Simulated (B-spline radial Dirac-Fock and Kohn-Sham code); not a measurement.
**X-ray form factors of francium in several charge states**

Model: configuration-average Dirac-Fock orbitals. Program: a radial finite-basis atomic code.

Configurations: Fr⁸¹⁺ [He] 2s2 2p2; Fr⁸⁴⁺ [He] 2s1; Fr⁸⁵⁺ 1s2. The first column is f₀ of Fr⁸¹⁺, the others are differences from it.

```csv
s (Å⁻¹),Fr⁸¹⁺,Δ Fr⁸⁴⁺,Δ Fr⁸⁵⁺
0,6.000,-3.000,-4.000
0.05,6.000,-3.000,-4.000
0.1,5.999,-2.999,-3.999
0.15,5.997,-2.998,-3.997
0.2,5.995,-2.997,-3.995
0.25,5.992,-2.995,-3.993
0.3,5.989,-2.992,-3.990
0.35,5.985,-2.990,-3.986
0.4,5.981,-2.986,-3.981
0.45,5.976,-2.983,-3.977
0.5,5.970,-2.979,-3.971
0.6,5.957,-2.969,-3.958
0.7,5.941,-2.958,-3.944
0.8,5.924,-2.946,-3.926
0.9,5.904,-2.932,-3.907
1,5.881,-2.916,-3.886
1.1,5.857,-2.899,-3.862
1.2,5.830,-2.880,-3.837
1.4,5.771,-2.838,-3.779
1.6,5.703,-2.790,-3.715
```

Values without a named source are computed, but for edge energies of neutral atoms, which are taken from tables.
